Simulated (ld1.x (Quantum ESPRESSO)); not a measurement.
Be (Z = 4) PAW: all-electron and pseudo phase curves

Be (Z = 4), PAW, made with ld1.x (Quantum ESPRESSO) 7.5 (PBEsol, scalar-relativistic). Core none, reference 1s2 2s2 2p0. Waves: 1s (bound): rcut 0.65, rcutus 0.75 bohr; 2s (bound): rcut 0.65, rcutus 0.75 bohr; 2p (bound, empty): rcut 3.45, rcutus 3.85 bohr; 2p channel at 2.6 Ry: rcut 3.45, rcutus 3.85 bohr. Local part: all-electron potential smoothed inside 2.55 bohr (lloc = -1). Core correction: none. Augmentation charge: BG, radius 0.45 bohr.

The phase is arctan(r·u′/u) with u = r·R(r), unwrapped; energies in Ry, scanned from -10 to 5 Ry. A pole is an energy at which the radial function vanishes at the test radius. The pseudo phase is shifted by a multiple of π to meet the all-electron one at the reference energy, and phase errors are pseudo minus all-electron; the curves can meet again beyond the range given. Levels narrower than the energy grid can be missing from the lists of poles.

| channel | radius (bohr) | reference energy (Ry) | poles, all-electron | poles, pseudo | unbroken range about the reference energy with phases within 0.05 rad | phase error 1 Ry above the reference energy (rad) |
| --- | --- | --- | --- | --- | --- | --- |
| s | 4.19 | -0.41 | -0.26, 1.89 | -0.26, 1.90 | below 3.1 | +0.010 |
| p | 4.19 | -0.14 | 0.06, 1.88, 4.89 | 0.07, 1.91 | below 0.5 | +0.381 |

Phases in the s channel:

```tsv
E (Ry)	all-electron	pseudo
-10.00	1.494	1.494
-9.76	1.493	1.493
-9.52	1.492	1.492
-9.28	1.491	1.491
-9.04	1.490	1.490
-8.80	1.489	1.489
-8.56	1.488	1.488
-8.32	1.487	1.487
-8.08	1.486	1.486
-7.84	1.484	1.484
-7.60	1.483	1.483
-7.36	1.481	1.481
-7.12	1.480	1.480
-6.88	1.478	1.478
-6.64	1.476	1.476
-6.40	1.475	1.475
-6.16	1.473	1.473
-5.92	1.471	1.471
-5.68	1.468	1.468
-5.44	1.466	1.466
-5.20	1.464	1.464
-4.96	1.461	1.461
-4.72	1.458	1.458
-4.48	1.455	1.455
-4.24	1.451	1.451
-4.00	1.447	1.447
-3.76	1.443	1.443
-3.52	1.439	1.439
-3.28	1.433	1.433
-3.04	1.427	1.427
-2.80	1.421	1.421
-2.56	1.413	1.413
-2.32	1.404	1.404
-2.08	1.392	1.392
-1.84	1.379	1.379
-1.60	1.361	1.361
-1.36	1.336	1.336
-1.12	1.298	1.298
-0.88	1.226	1.226
-0.64	0.994	0.994
-0.40	-1.165	-1.165
-0.16	-1.670	-1.670
0.08	-1.823	-1.822
0.32	-2.006	-2.005
0.56	-2.485	-2.477
0.80	-3.776	-3.761
1.04	-4.358	-4.352
1.28	-4.541	-4.538
1.52	-4.631	-4.628
1.76	-4.688	-4.686
2.00	-4.733	-4.730
2.24	-4.774	-4.770
2.48	-4.818	-4.812
2.72	-4.877	-4.867
2.96	-4.973	-4.952
3.20	-5.200	-5.135
3.44	-6.149	-5.813
3.68	-7.315	-7.171
3.92	-7.591	-7.546
4.16	-7.695	-7.672
4.40	-7.750	-7.735
4.64	-7.787	-7.775
4.88	-7.814	-7.804
```

The run behind this took 3.2 s (wall time) on one thread (processor not recorded).
